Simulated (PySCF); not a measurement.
ISn (SMILES [Sn+][I]), charge +1, singlet, geometry from GFN2-xTB (such geometries of metal compounds can be far from the true shape) (all electrons, no relativity).

The PySCF input:
```python
from pyscf import gto, scf

mol = gto.Mole()
mol.atom = '''
    Sn   -0.00000000   -0.00000000   -1.37674874
    I     0.00000000    0.00000000    1.29881957
'''
mol.basis = '3-21g'
mol.charge = 1
mol.verbose = 4
mol.build()

mf = scf.RHF(mol)
mf.kernel()
```

What nuclear repulsion energy does HF/3-21G (PySCF) give?

524.1203 Eh

Estimate the total energy that HF/3-21G returns for this input.

-12883.3740 Eh

Estimate the HOMO-LUMO gap that HF/3-21G returns for this input.

9.06 eV

What is the computed HOMO energy (HF/3-21G)?

-15.37 eV

What is the computed number of basis functions (HF/3-21G)?

62
